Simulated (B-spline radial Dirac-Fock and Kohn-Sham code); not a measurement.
**Levels of muonic ²⁶⁷Rf**

Nucleus: ²⁶⁷Rf, Fermi distribution (skin thickness 2.3 fm), rms radius 5.9532 fm (empirical formula).

Input of the calculation (task.json; shells as n, l, electrons):

```json
{"items": [{
  "Z": 104,
  "q": 0,
  "cfg": [[1, 0, 2], [2, 0, 2], [2, 1, 6], [3, 0, 2], [3, 1, 6], [3, 2, 10], [4, 0, 2], [4, 1, 6], [4, 2, 10], [4, 3, 14], [5, 0, 2], [5, 1, 6], [5, 2, 10], [5, 3, 14], [6, 0, 2], [6, 1, 6], [6, 2, 2], [7, 0, 2]],
  "A": 267,
  "rrms": 5.9532,
  "do": "muonic",
  "nuclei": [[267, 267.121787, 5.9532, "empirical formula", "fermi"]]
}]}
```

Command: `python xray2_run.py task.json out`

Level of theory: the Dirac equation of a negative muon with reduced mass in the field of a spherical finite nucleus, with the Uehling potential to all orders; nuclear polarisation, deformation, hyperfine structure, self-energy, higher-order vacuum polarisation, relativistic recoil and electron screening are left out; a radial B-spline solver. For strongly deformed nuclei the low levels mix with nuclear rotations, which this model lacks.

```tsv
level	binding (keV)	point nucleus, no QED (keV)	vacuum polarisation (keV)	⟨r⟩ (fm)
1s1/2	14330	36840	86.535	7.6
2s1/2	5313	9651	29.218	20.7
2p1/2	7437	9651	50.426	12.8
2p3/2	7141	7899	46.905	13.4
3s1/2	2687	4078	12.185	41.3
3p1/2	3355	4078	17.727	31.0
3p3/2	3282	3555	17.011	31.7
3d3/2	3546	3555	19.932	24.1
3d5/2	3442	3435	18.276	25.2
4d3/2	1985	1994	8.768	49.0
4d5/2	1943	1942	8.182	50.2
4f5/2	1950	1942	7.428	42.6
4f7/2	1925	1918	7.105	43.5
5f5/2	1247	1243	3.815	75.0
5f7/2	1234	1231	3.659	76.0
5g7/2	1234	1231	3.230	66.2
5g9/2	1227	1224	3.155	66.8
6g7/2	857.0	855.2	1.816	106.1
6g9/2	852.8	851.0	1.776	106.9
6h9/2	852.6	851.0	1.548	94.6
6h11/2	849.8	848.3	1.526	95.1
```

**Question.** By how much does the finite nuclear size lower the 1s binding energy?

**Answer.** By 22600 keV, 61.35 % of the point-nucleus value (point value plus vacuum polarisation less the binding energy). The 1s orbit has ⟨r⟩ = 7.6 fm.
